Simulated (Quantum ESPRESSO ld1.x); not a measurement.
Values are calculated unless marked as measured or tabulated.
Ra2+, 86 electrons, occupied as [Rn]. Code: ld1.x of Quantum ESPRESSO 7.5. Model: scalar-relativistic Kohn-Sham, LDA (Slater exchange, VWN5 correlation), spin-polarised, spherical densities, point nucleus.

Normalised radial functions P(r) = r R(r), r in bohr:

r	5d	6p	7s
0.001478	0.0001	0.0031	0.0292
0.002019	0.0001	0.0051	0.0348
0.00278	0.0003	0.0084	0.0407
0.003798	0.0007	0.0138	0.0457
0.00523	0.0015	0.0225	0.0486
0.007145	0.0035	0.0355	0.0469
0.00984	0.0079	0.0552	0.0378
0.01344	0.0173	0.0811	0.0189
0.01851	0.0374	0.1120	-0.0111
0.02529	0.0755	0.1376	-0.0457
0.03483	0.1445	0.1403	-0.0714
0.04758	0.2469	0.0944	-0.0643
0.06552	0.3693	-0.0156	-0.0083
0.08952	0.4368	-0.1472	0.0714
0.1233	0.3295	-0.1949	0.1013
0.1684	-0.0215	-0.0523	0.0146
0.2319	-0.4778	0.2047	-0.1226
0.3168	-0.6097	0.2609	-0.1116
0.4363	-0.1316	-0.0526	0.0913
0.6009	0.6779	-0.4026	0.2096
0.8209	1.1428	-0.2846	0.0147
1.131	0.9861	0.2848	-0.2860
1.544	0.5281	0.7524	-0.2726
2.127	0.1702	0.7697	0.1215
2.906	0.0321	0.4639	0.5257
4.001	0.0028	0.1606	0.5864
5.467	0.0001	0.0300	0.3393
7.528	0.0000	0.0023	0.1000
10.28	0.0000	0.0001	0.0141

5d: eigenvalue -81.765 eV, 2 radial nodes at r = 0.166, 0.461 bohr, <r> = 0.996 bohr, 90 % of the charge inside 1.46 bohr. 6p: eigenvalue -28.869 eV, 4 radial nodes at r = 0.0631, 0.180, 0.419, 0.978 bohr, <r> = 2.06 bohr, 90 % of the charge inside 2.97 bohr. 7s (empty): eigenvalue -12.662 eV, 6 radial nodes at r = 0.0166, 0.0678, 0.174, 0.384, 0.833, 1.96 bohr, <r> = 3.87 bohr, 90 % of the charge inside 5.47 bohr.

Time and hardware: the calculation behind this took 0.92 s on one thread (processor not recorded).
